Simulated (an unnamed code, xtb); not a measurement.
## Two isomers of C3H5BN2

Structure a: `Bn1cccn1`, a singlet. Structure b: `Bc1ccn[nH]1`, a singlet. Both are isolated molecules in the gas phase, relaxed with B3LYP-D3(BJ)/def2-SVP; the shapes shown needn't be the lowest conformers.

a (Å):

```yaml
atoms:
  - { symbol: C, position_ang: [-1.3190, 0.4327, 0.4775] }
  - { symbol: C, position_ang: [-1.8876, -0.6458, 1.0944] }
  - { symbol: C, position_ang: [-2.8600, -1.1208, 0.1509] }
  - { symbol: B, position_ang: [-1.6610, 1.5659, -1.7519] }
  - { symbol: N, position_ang: [-1.9292, 0.5775, -0.7612] }
  - { symbol: N, position_ang: [-2.8827, -0.3976, -0.9430] }
  - { symbol: H, position_ang: [-2.2860, 1.5440, -2.7724] }
  - { symbol: H, position_ang: [-0.8086, 2.3757, -1.4992] }
  - { symbol: H, position_ang: [-0.5366, 1.1187, 0.7934] }
  - { symbol: H, position_ang: [-1.6555, -1.0507, 2.0763] }
  - { symbol: H, position_ang: [-3.5343, -1.9715, 0.2578] }
```

b (Å):

```yaml
atoms:
  - { symbol: C, position_ang: [-1.8739, 0.4589, -0.5977] }
  - { symbol: C, position_ang: [-1.6040, 0.5546, 0.7798] }
  - { symbol: C, position_ang: [-2.1024, -0.6266, 1.3508] }
  - { symbol: B, position_ang: [-1.5969, 1.3918, -1.7638] }
  - { symbol: N, position_ang: [-2.6493, -1.4196, 0.4143] }
  - { symbol: N, position_ang: [-2.5036, -0.7623, -0.7199] }
  - { symbol: H, position_ang: [-1.9339, 1.0776, -2.8809] }
  - { symbol: H, position_ang: [-1.0423, 2.4438, -1.5758] }
  - { symbol: H, position_ang: [-1.1084, 1.3854, 1.2766] }
  - { symbol: H, position_ang: [-2.0947, -0.9462, 2.3920] }
  - { symbol: H, position_ang: [-2.8471, -1.1716, -1.5827] }
```

Runs give these differences E(b) − E(a): GFN2-xTB +0.837 eV; HF/STO-3G +1.035 eV (at GFN2-xTB geometries); r2SCAN-D4/def2-SVP +0.532 eV (at GFN2-xTB geometries).

Estimate E(b) − E(a) at the level CCSD(T)/def2-SVP + ΔMP2/def2-TZVPP.

Calculated at CCSD(T)/def2-SVP + ΔMP2/def2-TZVPP: E(b) − E(a) = +0.678 eV, so structure a lies lower.

How the difference moves with the method:

```json
{"level": "GFN2-xTB", "geometry": "GFN2-xTB", "E(b) − E(a) (eV)": "+0.837", "departure from the last row (eV)": "+0.160", "job, with rough time for the two": "optimisation"}
{"level": "HF/STO-3G", "geometry": "GFN2-xTB", "E(b) − E(a) (eV)": "+1.035", "departure from the last row (eV)": "+0.357", "job, with rough time for the two": "single point, 1.2 s"}
{"level": "r2SCAN-D4/def2-SVP", "geometry": "GFN2-xTB", "E(b) − E(a) (eV)": "+0.532", "departure from the last row (eV)": "−0.146", "job, with rough time for the two": "single point, 8.1 s"}
{"level": "B3LYP-D3(BJ)/def2-SVP", "geometry": "B3LYP-D3(BJ)/def2-SVP", "E(b) − E(a) (eV)": "+0.607", "departure from the last row (eV)": "−0.071", "job, with rough time for the two": "optimisation, 69 s"}
{"level": "HF/def2-SVP", "geometry": "B3LYP-D3(BJ)/def2-SVP", "E(b) − E(a) (eV)": "+0.772", "departure from the last row (eV)": "+0.094", "job, with rough time for the two": "part of the CCSD(T) run"}
{"level": "MP2/def2-SVP", "geometry": "B3LYP-D3(BJ)/def2-SVP", "E(b) − E(a) (eV)": "+0.602", "departure from the last row (eV)": "−0.075", "job, with rough time for the two": "part of the CCSD(T) run"}
{"level": "CCSD(T)/def2-SVP", "geometry": "B3LYP-D3(BJ)/def2-SVP", "E(b) − E(a) (eV)": "+0.696", "departure from the last row (eV)": "+0.018", "job, with rough time for the two": "single point"}
{"level": "CCSD(T)/def2-SVP + ΔMP2/def2-TZVPP", "geometry": "B3LYP-D3(BJ)/def2-SVP", "E(b) − E(a) (eV)": "+0.678", "departure from the last row (eV)": "", "job, with rough time for the two": "single point, 70 s"}
```

As drawn, b has 1 C–B, 1 N–H in place of 1 B–N, 1 C–H.

None of the levels shown reverses the order. The largest departure from CCSD(T)/def2-SVP + ΔMP2/def2-TZVPP is that of HF/STO-3G, 0.357 eV. The last row adds to CCSD(T) the change of the MP2 difference between the two basis sets, here −0.018 eV.

With harmonic frequencies from B3LYP-D3(BJ)/def2-SVP (ideal gas, rigid rotor, one conformer each, 298.15 K, 1 atm): the zero-point term adds 0.000 eV; ΔH is +0.684 and ΔG +0.672 eV.

The correlated steps freeze 6 core orbitals. Run with the unnamed code, xtb 6.7.1; the last row on 2 threads of Intel(R) Xeon(R) Processor @ 2.50GHz (Skylake/Cascade Lake) on a shared host.
